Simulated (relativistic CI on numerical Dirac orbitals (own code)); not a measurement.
## Sensitivity of the levels of Cm34+ to α and to the nuclear radius

These numbers are calculated, not measured: Dirac-Coulomb-Breit CI, KLI orbitals optimised for each configuration, derivatives by finite differences, unscaled Slater integrals, QED left out (own radial code, finite nucleus).

CI space (outside the closed core [Kr] 4d10): 4f14 5s2, 4f14 5s 5p, 4f14 5p2, 4f14 5s 5d, 4f14 5d2, 4f14 5s 5f, 4f12 5s2 5p2, 4f13 5s2 5p. Levels of other configurations are missing.

With x = (α/α₀)² − 1 an excitation energy changes as ω = ω₀ + qx; K = 2q/ω₀ is the relative enhancement. Terms are leading LS components, so labels can repeat. The field-shift factor is F = δν/δ⟨r²⟩ for the transition from the lowest level.

Lowest level 4f14 5s2 1S_0.

| Level | ω₀ (cm⁻¹) | q (cm⁻¹) | F (GHz/fm²) |
| --- | --- | --- | --- |
| 4f14 5s 5p 3P°_0 | 555632 | 146000 | -4840 |
| 4f14 5s 5p 3P°_1 | 602450 | 160900 | -4860 |
| 4f14 5p2 3P_0 | 1260962 | 322800 | -9760 |
| 4f14 5s 5p 3P°_2 | 1340212 | 1.287e+06 | -5590 |
| 4f14 5s 5p 1P°_1 | 1439866 | 1.267e+06 | -5520 |
| 4f14 5p2 3P_1 | 2002120 | 1.443e+06 | -10500 |
| 4f14 5p2 1D_2 | 2011325 | 1.44e+06 | -10300 |
| 4f13 5s2 5p 3D_3 | 2121355 | -1.642e+06 | 1060 |
| 4f13 5s2 5p 3G_4 | 2125745 | -1.642e+06 | 1060 |
| 4f13 5s2 5p 3G_3 | 2240313 | -1.534e+06 | 1080 |
| 4f13 5s2 5p 3F_2 | 2251074 | -1.511e+06 | 1030 |
| 4f14 5s 5d 3D_1 | 2336467 | 1.334e+06 | -5540 |
| 4f14 5s 5d 3D_2 | 2358556 | 1.33e+06 | -5580 |

At this charge energies of transitions that change n are usually good to better than 1 %, and those within a shell (Δn = 0) to a few per cent.

Q: Which transition from the lowest level has the largest |K|?

A: 4f14 5s 5p 3P°_2 at 1340212 cm⁻¹, K = 1.92.
